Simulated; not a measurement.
The numbers below are computed, except where a source is named.
Neutral gallium, configuration [Ar] 3d10 4s2 4p1.

Level of theory: scalar-relativistic Kohn-Sham, LDA (Slater exchange, Perdew-Zunger correlation), spin-polarised, spherical densities, finite nucleus; open shells are filled with parallel spins first; Fermi nuclear charge, rms radius 3.9973 fm (a radial shooting solver on a logarithmic mesh with Libxc functionals).

Energy parts (hartree):
part                       energy
total                 -1941.11276
kinetic                1973.33247
electron-nucleus      -4680.84824
Hartree                 839.01186
exchange-correlation    -72.60884

Orbitals (lengths in bohr, moments of r in powers of bohr; r(max) is where P^2 peaks; r(90%) holds 90 % of the orbital's charge):
orbital  occ.  eigenvalue (hartree)   r(max)      <r>  r(90%)     <r^2>
1s up       1             -375.2297  0.03183  0.04867  0.0870  0.003187
1s down     1             -375.2289  0.03183  0.04867  0.0870  0.003187
2s up       1             -46.30389   0.1827   0.2182   0.338   0.05617
2s down     1             -46.30372   0.1827   0.2182   0.338   0.05617
2p up       3             -40.35662   0.1464   0.1909   0.312   0.04467
2p down     3             -40.35614   0.1465   0.1909   0.312   0.04467
3s up       1              -5.41593   0.5650   0.6531   0.979    0.4929
3s down     1              -5.41529   0.5650   0.6530   0.979    0.4928
3p up       3              -3.62362   0.5667   0.6800    1.05    0.5461
3p down     3              -3.62276   0.5667   0.6799    1.05    0.5457
3d up       5              -0.71191   0.5311   0.8128    1.41    0.8692
3d down     5              -0.70954   0.5309   0.8096    1.40    0.8602
4s up       1              -0.34463    1.888    2.334    3.57     6.342
4s down     1              -0.32504    1.876    2.326    3.56     6.308
4p up       1              -0.10836    2.522    3.338    5.32     13.38
4p down     0              -0.08827    2.517    3.420    5.52     14.21
5s up       0              -0.01488    6.921    8.673    13.4     88.77
5s down     0              -0.01006    7.457    9.651    15.2     111.4

The highest occupied level is 4p up at -2.949 eV. The electron density at the nucleus is 2.841e+04 e/bohr^3 (large components only). Spin moment in Bohr magnetons: 1. For comparison, the ionisation energy in NIST's Atomic Spectra Database is 5.999 eV (measured). In exact Kohn-Sham theory the highest level is minus the ionisation energy, but local and semilocal functionals leave it too shallow, through self-interaction and a potential that decays too fast; potentials with the right tail come closer. Summed over all electrons, <r^2> = 39.32 bohr^2, which gives a Langevin (diamagnetic) susceptibility term of -31.1 x 10^-6 cm^3/mol. The density falls to 0.001 e/bohr^3 at r = 4.40 bohr.

The run behind this took 0.19 s (wall time) on one thread (processor not recorded).
